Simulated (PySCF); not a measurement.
GeF3Br, SMILES [Br][Ge]([F])([F])[F]. Atoms are numbered in the order given.

```xyz
5

F     -1.3731    -0.7928     1.2854
Ge     0.0000     0.0000     0.6525
F      1.3731    -0.7928     1.2854
F      0.0000     1.5855     1.2854
Br     0.0000     0.0000    -1.5881
```
Charge 0, spin multiplicity 1.

Geometry: PBE0-D3(BJ)/def2-SVP.

The numbers are results of PBE/def2-TZVP run with PySCF, not measurements.

ESP charges are fitted to the potential on shells at 1.4 to 2.0 van der Waals radii. Atomic charges (e):

```csv
atom,meta-Löwdin,IAO,Löwdin,Mulliken,ESP fit
F1,-0.44,-0.47,___,-0.28,-0.16
Ge2,1.48,1.54,___,1.02,0.46
F3,-0.44,-0.47,___,-0.28,-0.16
F4,-0.44,-0.47,___,-0.28,-0.16
Br5,-0.15,-0.14,___,-0.17,0.02
```

Fill in the missing entries. (An estimate is asked for; the answer gives what the named calculation found.)


- F1, Löwdin: -0.06
- Ge2, Löwdin: -0.03
- F3, Löwdin: -0.06
- F4, Löwdin: -0.06
- Br5, Löwdin: 0.22
